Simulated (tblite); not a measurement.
C₆H₁₁BN₂.
Bonds: C1–N2 (double), N2–C3, C3–C4, C4–C5 (double), C4–B6, B6–N7, N7–C8 (triple), C8–C9. Hydrogens: H10, H11 on C1; H12, H13 on C3; H14, H15 on C5; H16, H17 on B6; H18, H19, H20 on C9.
Bond orders are those of one Lewis drawing.

Computed with GFN2-xTB (tblite), gas phase: L-BFGS steps from a force-field or distance-geometry start until the largest atomic force falls under 0.01 eV/Å.

Step 3: E = -691.9342 eV
```
atom  x, y, z in Å  |  force x, y, z in eV/Å
C1     -2.7436    1.7587    1.3419    0.846  -0.956  -0.564
N2     -1.8872    0.9132    0.9394   -0.769   0.823   0.558
C3     -2.0217    0.2750   -0.3510    0.131   0.025   0.087
C4     -0.8766   -0.6919   -0.5506    0.169  -1.041   0.743
C5     -0.8293   -1.8232    0.1766   -0.120   1.246  -0.720
B6      0.2626   -0.3840   -1.6445    0.103   0.070  -0.075
N7      1.5757   -0.2124   -0.9486   -0.660  -0.073  -0.409
C8      2.5818   -0.0775   -0.4114    0.565   0.071   0.334
C9      3.8557    0.0901    0.2578   -0.291  -0.061  -0.153
H10    -2.6217    2.2112    2.3164    0.055  -0.054  -0.086
H11    -3.6140    2.0539    0.7529   -0.148   0.109   0.023
H12    -2.0223    1.0373   -1.1436   -0.020  -0.096   0.074
H13    -2.9772   -0.2660   -0.4093   -0.002   0.063   0.035
H14    -1.5848   -2.0526    0.9005   -0.165  -0.183   0.221
H15    -0.0270   -2.5240    0.0451    0.052  -0.106   0.088
H16     0.3432   -1.3082   -2.3909    0.321  -0.053   0.011
H17     0.0198    0.6113   -2.2429    0.280   0.243  -0.006
H18     4.6727   -0.1972   -0.4135   -0.184   0.040   0.075
H19     3.8968   -0.5369    1.1541   -0.078   0.054  -0.151
H20     3.9919    1.1337    0.5574   -0.085  -0.121  -0.085
```

Step 4: E = -691.9720 eV
```
atom  x, y, z in Å  |  force x, y, z in eV/Å
C1     -2.7380    1.7517    1.3373    0.014  -0.103  -0.121
N2     -1.8917    0.9185    0.9440   -0.013   0.005   0.063
C3     -2.0206    0.2753   -0.3493    0.150  -0.013   0.135
C4     -0.8753   -0.6980   -0.5449    0.115  -0.173   0.197
C5     -0.8306   -1.8152    0.1725   -0.068   0.309  -0.118
B6      0.2642   -0.3829   -1.6456    0.052   0.030  -0.039
N7      1.5731   -0.2126   -0.9506   -0.111   0.002  -0.115
C8      2.5832   -0.0774   -0.4102   -0.091  -0.016  -0.019
C9      3.8524    0.0896    0.2562   -0.182  -0.037  -0.089
H10    -2.6210    2.2098    2.3140    0.048  -0.082  -0.140
H11    -3.6156    2.0554    0.7536   -0.075   0.069   0.044
H12    -2.0224    1.0357   -1.1426    0.006  -0.086   0.077
H13    -2.9768   -0.2649   -0.4089    0.011   0.062   0.050
H14    -1.5859   -2.0546    0.9023   -0.063  -0.121   0.101
H15    -0.0274   -2.5242    0.0463   -0.051  -0.001   0.091
H16     0.3473   -1.3092   -2.3910    0.302  -0.027   0.018
H17     0.0232    0.6145   -2.2429    0.260   0.211   0.008
H18     4.6700   -0.1964   -0.4119   -0.136   0.017   0.023
H19     3.8960   -0.5356    1.1515   -0.083   0.014  -0.096
H20     3.9909    1.1312    0.5561   -0.086  -0.063  -0.070
```

Question: Estimate the geometry and energy of step 5. (The exact step hangs on the optimiser's Hessian estimate; all steps are aligned on step 4, rigid shifts and turns removed.)

Answer: E = -691.9848 eV, largest force 0.305 eV/Å
```
atom  x, y, z in Å  |  force x, y, z in eV/Å
C1     -2.7384    1.7494    1.3341   -0.050  -0.007  -0.045
N2     -1.8905    0.9179    0.9465    0.024  -0.051  -0.007
C3     -2.0180    0.2753   -0.3453    0.135  -0.060   0.074
C4     -0.8730   -0.6997   -0.5404    0.090   0.262  -0.127
C5     -0.8326   -1.8103    0.1715   -0.023  -0.205   0.205
B6      0.2667   -0.3813   -1.6472   -0.003   0.007  -0.022
N7      1.5715   -0.2124   -0.9530   -0.054   0.011  -0.076
C8      2.5808   -0.0778   -0.4106   -0.190  -0.027  -0.079
C9      3.8467    0.0887    0.2535   -0.104  -0.020  -0.043
H10    -2.6197    2.2068    2.3087    0.042  -0.040  -0.064
H11    -3.6178    2.0577    0.7553   -0.055   0.036   0.012
H12    -2.0223    1.0327   -1.1403    0.027  -0.053   0.066
H13    -2.9757   -0.2627   -0.4079    0.024   0.045   0.065
H14    -1.5869   -2.0578    0.9045   -0.017  -0.067   0.031
H15    -0.0295   -2.5236    0.0488   -0.081   0.035   0.085
H16     0.3555   -1.3106   -2.3909    0.268   0.013   0.029
H17     0.0301    0.6204   -2.2427    0.238   0.156   0.023
H18     4.6652   -0.1954   -0.4099   -0.079  -0.014  -0.052
H19     3.8940   -0.5341    1.1473   -0.097  -0.041  -0.023
H20     3.9887    1.1275    0.5538   -0.095   0.020  -0.050
```

The energy changes by -0.0128 eV. The first-order estimate −F·Δx gives -0.0177 eV and the mean of the old and new forces, exact on a quadratic surface, -0.0128 eV. The step makes an angle of 19° with the force vector and moves no atom by more than 0.009 Å.

What follows is the cost of the whole relaxation. Hardware: Arm Neoverse V1, one thread (shared host). Cost: 2.0 s wall.
